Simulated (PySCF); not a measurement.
Geometry (Å), X unknown:
```csv
atom,x,y,z
X1,-0.98,-1.01,0.04
N2,1.32,-0.68,0.10
C3,1.62,0.68,-0.33
C4,0.63,1.66,0.28
N5,-0.74,1.31,-0.07
H6,1.64,-0.88,1.04
H7,1.71,-1.40,-0.51
H8,2.65,1.00,-0.09
H9,1.53,0.71,-1.43
H10,0.72,1.63,1.38
H11,0.91,2.69,-0.02
H12,-0.99,1.60,-1.01
H13,-1.43,1.70,0.56
O14,-3.01,-0.82,0.06
H15,-3.39,-1.71,0.14
O16,-0.67,-3.03,0.01
H17,-1.53,-3.46,-0.10
```

Total charge 0, multiplicity 2, PBE0-D3(BJ)/def2-SVP geometry.

g tensor, PBE0, dyall-v2z on X and pcH-1 elsewhere, two-component X2C with screened spin–orbit coupling, gas phase (PySCF). g = 2.014, 2.030, 2.119.

Problem. What is X, and roughly how large is its isotropic hyperfine coupling?

Solution. X is silver (Ag); A(iso) of 107Ag at X1 is 173 MHz. The species is `[OH][Ag]1([OH])<-[NH2]CC[NH2]->1`, C₂H₁₀AgN₂O₂.

The PySCF run behind this (17 atoms in its input) took 15 min of wall time on one thread of Arm Neoverse V1, with a peak memory of 2 GiB. The host was shared with other jobs.
